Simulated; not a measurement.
Ionisation ladder of ruthenium, from Ru to Ru21+. Each ion is in the ground configuration listed by NIST, and IE = E(next ion) - E(this ion). All-electron calculation, scalar-relativistic Kohn-Sham, exchange-only LDA, spin-polarised, spherical densities, point nucleus; open shells are filled with parallel spins first (spin-orbit coupling, left out, can overturn this in heavy ions). Program: a radial shooting solver on a logarithmic mesh with Libxc functionals.

species	configuration	E (hartree)	IE, Delta-SCF (eV)	-e(HOMO) (eV)	HOMO	IE, NIST (eV)	kind	error (eV)
Ru	[Kr] 4d7 5s1	-4522.25627	7.343	2.687	4d down	7.361	exp.	-0.017
Ru+	[Kr] 4d7	-4521.98642	15.427	10.221	4d down	16.8	semi-emp.	-1.333
Ru2+	[Kr] 4d6	-4521.41949	26.883	20.918	4d down	28.470	semi-emp.	-1.587
Ru3+	[Kr] 4d5	-4520.43154	44.816	37.763	4d up	45	theory	-0.184
Ru4+	[Kr] 4d4	-4518.78458	59.651	52.065	4d up	59	theory	+0.651
Ru5+	[Kr] 4d3	-4516.59243	75.460	67.412	4d up	76	theory	-0.540
Ru6+	[Kr] 4d2	-4513.81933	92.118	83.667	4d up	93	theory	-0.882
Ru7+	[Kr] 4d1	-4510.43405	109.51	100.72	4d up	110	theory	-0.5
Ru8+	[Kr]	-4506.40946	177.62	167.38	4p	178.41	semi-emp.	-0.8
Ru9+	[Ar] 3d10 4s2 4p5	-4499.88197	198.37	188.01	4p down	198	theory	+0.4
Ru10+	[Ar] 3d10 4s2 4p4	-4492.59190	219.18	208.86	4p down	220	theory	-0.7
Ru11+	[Ar] 3d10 4s2 4p3	-4484.53700	247.28	236.14	4p up	245	theory	+2.3
Ru12+	[Ar] 3d10 4s2 4p2	-4475.44951	269.84	258.60	4p up	271	theory	-1.2
Ru13+	[Ar] 3d10 4s2 4p1	-4465.53301	292.41	281.22	4p up	295.9	semi-emp.	-3.5
Ru14+	[Ar] 3d10 4s2	-4454.78704	350.49	339.37	4s	348	theory	+2.5
Ru15+	[Ar] 3d10 4s1	-4441.90682	377.63	366.27	4s up	376.3	exp.	+1.4
Ru16+	[Ar] 3d10	-4428.02903	669.20	641.65	3d	670	theory	-0.8
Ru17+	[Ar] 3d9	-4403.43624	725.58	697.33	3d down	723	theory	+2.6
Ru18+	[Ar] 3d8	-4376.77149	783.34	754.43	3d down	784	theory	-0.7
Ru19+	[Ar] 3d7	-4347.98409	842.39	812.86	3d down	845	theory	-2.6
Ru20+	[Ar] 3d6	-4317.02677	902.60	872.52	3d down	905	theory	-2.4
Ru21+	[Ar] 3d5	-4283.85683	982.71	950.95	3d up	981	theory	+1.7

Reference values: NIST Atomic Spectra Database (exp. = measured, semi-emp. = semi-empirical, theory = theoretical value adopted there). Errors are taken from the NIST values before rounding. The ionisation energy per charge of the ion left behind rises most, in proportion, at Ru16+ ([Ar] 3d10), from 23.602 to 39.365 eV. Against the entries that are not theoretical the mean signed error is -2.5 % and the largest -8.0 %. Open shells are spherical and high-spin; term and fine-structure splittings are not resolved.

Time and hardware: 23 timed runs behind this needed 0.12 to 3.5 s of wall time each (median 0.18 s), on one thread (processor not recorded).
